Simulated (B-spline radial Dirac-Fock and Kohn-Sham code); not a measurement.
# X-ray scattering factor of Mt⁴⁰⁺

System: Mt⁴⁰⁺, 1s2 2s2 2p6 3s2 3p6 3d10 4s2 4p6 4d10 4f14 5s2 5p6 5d1 (predicted ground configuration).

These are calculated numbers from an atomic code on a B-spline grid; the model is relativistic Hartree-Fock (Dirac-Fock) wave functions, averaged over the configuration. f₀ is the Fourier transform of the spherical electron density, S the Waller-Hartree incoherent function, and s = sin θ/λ. The electron scattering factor follows from the Mott-Bethe formula f_e = 0.023934 Å⁻¹·(Z − f₀)/s².

```
s (Å⁻¹)      f₀       S  f_e (Å)
      0  69.000   0.000        –
   0.05  68.903   0.082  383.870
    0.1  68.615   0.325   96.659
   0.15  68.138   0.722   43.466
    0.2  67.482   1.259   24.842
   0.25  66.655   1.922   16.216
    0.3  65.671   2.691   11.523
   0.35  64.542   3.548    8.686
    0.4  63.285   4.474    6.838
   0.45  61.917   5.450    5.565
    0.5  60.456   6.461    4.647
    0.6  57.321   8.541    3.436
    0.7  54.018  10.639    2.686
    0.8  50.670  12.719    2.181
    0.9  47.377  14.760    1.821
      1  44.216  16.747    1.551
    1.1  41.237  18.665    1.340
    1.2  38.468  20.493    1.172
    1.4  33.582  23.833    0.921
    1.6  29.504  26.747    0.743
    1.8  26.104  29.328    0.612
      2  23.265  31.690    0.513
    2.5  18.108  37.027    0.348
      3  15.011  41.770    0.250
    3.5  13.082  45.864    0.187
      4  11.609  49.182    0.146
      5   9.013  53.856    0.096
      6   6.992  57.005    0.068
```

f₀ starts at the number of electrons, 69, and has fallen to half at s ≈ 1.36 Å⁻¹. The sum of ⟨r²⟩ over the electrons is 5.258 bohr². For an ion f_e diverges as s goes to zero, because of the net charge.
